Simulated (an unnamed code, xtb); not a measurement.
Relative energy of two structures of CH4FMgNO

We compare X, a singlet given by its coordinates, with Y, a singlet given by its coordinates. Both are isolated molecules in the gas phase, relaxed with B3LYP-D3(BJ)/def2-SVP.

X (Å):

```json
{"atom": "C", "x (Å)": "-1.3193", "y (Å)": "-0.9880", "z (Å)": "1.3279"}
{"atom": "F", "x (Å)": "-4.4329", "y (Å)": "0.6943", "z (Å)": "-1.2523"}
{"atom": "Mg", "x (Å)": "-2.8701", "y (Å)": "-0.1234", "z (Å)": "-1.0267"}
{"atom": "N", "x (Å)": "-2.4188", "y (Å)": "-0.4095", "z (Å)": "1.0426"}
{"atom": "O", "x (Å)": "-1.3307", "y (Å)": "-0.9084", "z (Å)": "-1.6304"}
{"atom": "H", "x (Å)": "-0.9995", "y (Å)": "-1.1801", "z (Å)": "2.3644"}
{"atom": "H", "x (Å)": "-0.6848", "y (Å)": "-1.2965", "z (Å)": "0.4824"}
{"atom": "H", "x (Å)": "-2.9850", "y (Å)": "-0.1354", "z (Å)": "1.8501"}
{"atom": "H", "x (Å)": "-0.9423", "y (Å)": "-1.0891", "z (Å)": "-2.4884"}
```

Close contacts (Å): C1–N4 1.27, F2–Mg3 1.78, Mg3–N4 2.14, Mg3–O5 1.83, C1–H6 1.10, C1–H7 1.10, N4–H8 1.02, O5–H9 0.96.

Y (Å):

```yaml
atoms:
  - { symbol: C, position_ang: [-1.9880, -1.6790, 0.6013] }
  - { symbol: F, position_ang: [-2.0126, 0.7764, -1.2459] }
  - { symbol: Mg, position_ang: [-2.2523, 1.2695, 0.5091] }
  - { symbol: N, position_ang: [-1.8390, -1.7330, -0.7104] }
  - { symbol: O, position_ang: [-2.1569, -0.6232, 1.2480] }
  - { symbol: H, position_ang: [-1.9580, -2.6443, 1.1444] }
  - { symbol: H, position_ang: [-1.8683, -0.8116, -1.2210] }
  - { symbol: H, position_ang: [-1.7055, -2.6236, -1.1738] }
  - { symbol: H, position_ang: [-2.4867, 2.6653, 1.4462] }
```

Close contacts (Å): C1–N4 1.32, C1–O5 1.25, F2–Mg3 1.84, Mg3–O5 2.03, C1–H6 1.11, Mg3–H9 1.70, N4–H7 1.05, N4–H8 1.01.

Task: Estimate E(Y) − E(X) at the level CCSD(T)/def2-SVP + ΔMP2/def2-TZVPP.

Result: Calculated at CCSD(T)/def2-SVP + ΔMP2/def2-TZVPP: E(Y) − E(X) = +52.0 kJ/mol, so structure X lies lower.

How the difference moves with the method:

| level | geometry | E(Y) − E(X) (kJ/mol) | departure from the last row (kJ/mol) | job, with rough time for the two |
| --- | --- | --- | --- | --- |
| GFN2-xTB | GFN2-xTB | −166.3 | −218.3 | optimisation |
| HF/STO-3G | GFN2-xTB | −8.3 | −60.3 | single point, 0.28 s |
| r2SCAN-D4/def2-SVP | GFN2-xTB | −5.4 | −57.4 | single point, 4 s |
| B3LYP-D3(BJ)/def2-SVP | B3LYP-D3(BJ)/def2-SVP | +7.1 | −44.9 | optimisation, 47 s |
| HF/def2-SVP | B3LYP-D3(BJ)/def2-SVP | +25.0 | −27.0 | part of the CCSD(T) run |
| MP2/def2-SVP | B3LYP-D3(BJ)/def2-SVP | +34.2 | −17.8 | part of the CCSD(T) run |
| CCSD(T)/def2-SVP | B3LYP-D3(BJ)/def2-SVP | +31.4 | −20.6 | single point |
| CCSD(T)/def2-SVP + ΔMP2/def2-TZVPP | B3LYP-D3(BJ)/def2-SVP | +52.0 |  | single point, 31 s |

GFN2-xTB, HF/STO-3G, r2SCAN-D4/def2-SVP put the two in the other order. The largest departure from CCSD(T)/def2-SVP + ΔMP2/def2-TZVPP is that of GFN2-xTB, 218.3 kJ/mol. The last row adds to CCSD(T) the change of the MP2 difference between the two basis sets, here +20.6 kJ/mol, a large step that makes the value less sure.

With harmonic frequencies from B3LYP-D3(BJ)/def2-SVP (ideal gas, rigid rotor, one conformer each, 200 K, 1 atm): on the last row, ΔE + ΔZPE = +46.6, ΔH = +44.9, ΔG = +48.5 kJ/mol.

The correlated steps freeze 5 core orbitals; the last core shell of Mg is correlated, in a basis made for valence electrons. Run with the unnamed code, xtb 6.7.1; the last row on 2 threads of Arm Neoverse V1 on a shared host.
